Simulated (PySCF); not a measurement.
C3H7BO2, SMILES C1[C@H](B(C)O1)O. The structure is a stationary point at PBE-D3(BJ)/def2-SVP. The structure was generated by enumeration; whether it is a known compound was not checked. Other conformers were not sampled.

The numbers are results of PySCF 2.14.0 with PBE-D3(BJ)/def2-SVP, not measurements.

Harmonic wavenumbers (cm⁻¹): 88, 147, 155, 260, 354, 397, 508, 585, 702, 796, 818, 873, 956, 994, 1061, 1117, 1129, 1149, 1208, 1222, 1276, 1339, 1377, 1391, 1402, 1443, 2915, 2964, 2968, 3041, 3045, 3079, 3682. Rotational constants (GHz): 4.953, 3.294, 2.146; symmetry number 1.

**Question.** Work out the zero-point energy and the ideal-gas rigid-rotor harmonic-oscillator thermochemistry at 298.15 K and 1 atm.

**Answer.** ZPE = ½ Σ hcν = ½ × 44439 cm⁻¹ = 265.81 kJ/mol. H − E(el) = 286.63 kJ/mol. Entropy in J/(mol K): translation 164.28, rotation 111.38, vibration 64.61, total 340.27. G − E(el) = 185.18 kJ/mol. Cp = 110.58 J/(mol K). Modes under 150 cm⁻¹ make the vibrational entropy uncertain.
